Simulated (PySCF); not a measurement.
A series of substituents X on one scaffold: formyl-X. Gas-phase values, no solvent. One relaxed conformer stands for each flexible species; it need not be the lowest. Strings in code marks are SMILES.

The four lowest singlet excitations (Tamm–Dancoff). All values below come from PySCF with B3LYP-D3(BJ)/def2-TZVP. B3LYP has the VWN-RPA correlation part, as in Gaussian. Excitations are Tamm–Dancoff values on a coarser integration grid. The basis has no diffuse functions, so Rydberg states are missing or too high.

```json
[
 {"state": "S1", "energy (eV)": "1.77", "wavelength (nm)": "702", "oscillator strength": "0.000"},
 {"state": "S2", "energy (eV)": "2.85", "wavelength (nm)": "436", "oscillator strength": "0.000"},
 {"state": "S3", "energy (eV)": "5.38", "wavelength (nm)": "231", "oscillator strength": "0.000"},
 {"state": "S4", "energy (eV)": "6.07", "wavelength (nm)": "204", "oscillator strength": "0.430"}
]
```

Question: Name which member gives these states.
A. `O=CC=S` (O–C–C–S torsion 180°)
B. `O=CB(O)O`
C. `O=CC(F)F` (O–C–C–F torsion 122°)
D. `CC(C)C=O` (C–C–C–O torsion 119°)

Answer: A, `O=CC=S` (O–C–C–S torsion 180°)
